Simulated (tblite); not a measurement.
Parent: `[F:1][CH2:2][CH2:3][SiH2:4][SiH3:5]` with F1–C2–C3–Si4 57°, C2–C3–Si4–Si5 -65°, C2H9FSi2.

Computed geometry: GFN2-xTB, gas phase. One conformer each, not checked by frequencies here.

| coordinate of the parent | value |
| --- | --- |
| F1–C2 | 1.380 Å |
| C2–C3 | 1.514 Å |
| C3–Si4 | 1.917 Å |
| Si4–Si5 | 2.312 Å |
| F1–C2–C3 | 110.6° |
| C2–C3–Si4 | 112.1° |
| C3–Si4–Si5 | 111.2° |

Q: How does the shared frame change in `[F:1][CH2:2][CH2:3][Si@H:4]([SiH3:5])[CH2:6][SiH3:7]` with F1–C2–C3–Si4 -55°, C2–C3–Si4–Si5 65°, C3–Si4–C6–Si7 -170°, C3H13FSi3? Atoms pair as F1 = F1, C2 = C2, C3 = C3, Si4 = Si4, Si5 = Si5 (parent first).

A: 
```
    parent    relative  value in the relative  change
     F1–C2       F1–C2                1.380 Å   0.000
     C2–C3       C2–C3                1.514 Å   0.000
    C3–Si4      C3–Si4                1.924 Å  +0.007
   Si4–Si5     Si4–Si5                2.315 Å  +0.003
  F1–C2–C3    F1–C2–C3                 110.6°     0.0
 C2–C3–Si4   C2–C3–Si4                 112.7°    +0.6
C3–Si4–Si5  C3–Si4–Si5                 112.0°    +0.8
```

Of the parent's bonds, C3–Si4 changes most (+0.007 Å). Bonds of the relative outside the shared frame: Si4–C6 1.910, C6–Si7 1.898 Å. Point group C1 → C1.

Q: How does the shared frame change in `[CH3:1][O:2][CH2:3][Si@@H:4]([SiH3:5])[CH2:6][CH2:7][F:8]` with C1–O2–C3–Si4 178°, O2–C3–Si4–Si5 -55°, C3–Si4–C6–C7 -78°, Si4–C6–C7–F8 -66°, C4H13FOSi2? Atoms pair as F1 = F8, C2 = C7, C3 = C6, Si4 = Si4, Si5 = Si5 (parent first).

A: 
```csv
parent,relative,value in the relative,change
F1–C2,F8–C7,1.380 Å,0.000
C2–C3,C7–C6,1.517 Å,+0.003
C3–Si4,C6–Si4,1.921 Å,+0.004
Si4–Si5,Si4–Si5,2.319 Å,+0.007
F1–C2–C3,F8–C7–C6,110.2°,-0.4
C2–C3–Si4,C7–C6–Si4,112.2°,+0.1
C3–Si4–Si5,C6–Si4–Si5,114.1°,+2.9
```

Of the parent's bonds, Si4–Si5 changes most (+0.007 Å). Bonds of the relative outside the shared frame: C1–O2 1.402, O2–C3 1.417, C3–Si4 1.919 Å. Point group C1 → C1.

Run times: 3 timed runs behind this (GFN2-xTB geometry optimisation; inputs of 14 to 21 atoms) needed 0.49 to 3.3 s of wall time each, on one thread of various AMD EPYC and Arm Neoverse processors. The hosts were shared, so the times are rough.
